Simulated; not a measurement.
Start from `CN[CH2][SnH3]` and change one atom or group to get `CCCNC`.

PBE0-D4/def2-TZVP geometries, multiplicity 1. Each molecule was computed in one conformer, which needn't be the lowest.

Elements past krypton have def2 core potentials.

```json
{"property": "size of the dipole moment (PBE/def2-TZVPP) / D", "`CN[CH2][SnH3]`": "1.29"}
{"property": "LUMO energy (PBE0/def2-TZVPP) / eV", "`CN[CH2][SnH3]`": "0.29"}
{"property": "size of the dipole moment (ωB97M-V/def2-TZVPP) / D", "`CN[CH2][SnH3]`": "1.26"}
{"property": "size of the dipole moment (B3LYP/def2-TZVPP) / D", "`CN[CH2][SnH3]`": "1.31"}
{"property": "HOMO–LUMO gap (B3LYP/def2-TZVPP) / eV", "`CN[CH2][SnH3]`": "6.33"}
{"property": "HOMO–LUMO gap (PBE/def2-TZVPP) / eV", "`CN[CH2][SnH3]`": "4.68"}
```

(1) Give the same properties after the change, and the shifts. (Estimate.)

Results:

(1) Computed: 
```csv
property,`CCCNC`,shift
size of the dipole moment (PBE/def2-TZVPP) / D,0.91,-0.38
LUMO energy (PBE0/def2-TZVPP) / eV,1.15,0.86
size of the dipole moment (ωB97M-V/def2-TZVPP) / D,0.98,-0.28
size of the dipole moment (B3LYP/def2-TZVPP) / D,0.95,-0.36
HOMO–LUMO gap (B3LYP/def2-TZVPP) / eV,6.96,0.63
HOMO–LUMO gap (PBE/def2-TZVPP) / eV,5.29,0.61
```

With PBE0 the HOMO rises by 0.15 eV and the LUMO rises by 0.86 eV, so the gap widens by about 0.71 eV. PBE moves the HOMO by 0.18 eV and ωB97M-V by 0.11 eV. Dipoles are sizes alone; their direction can turn.

B3LYP here is the variant with VWN-RPA as its local correlation; programs differ in this.

Positive LUMOs are unbound, so they and the gaps depend on the basis.

Wall times of runs on species here (13 to 16 atoms): PBE0-D4/def2-TZVPP single point (2 runs), 3.2 to 3.4 s each; B97M-V/def2-TZVPP single point, 6 s; wB97M-V/def2-TZVPP single point (2 runs), 9.5 to 14 s each; PBE0-D4/def2-TZVP relaxation (2 runs), 18 to 34 s each; PBE0-D4/def2-TZVP vibrational analysis, 2.6 min. They ran on 4 threads of Arm Neoverse V1 or Intel Xeon Platinum 8581C. The hosts were shared, so the times are rough. The program was a development build.
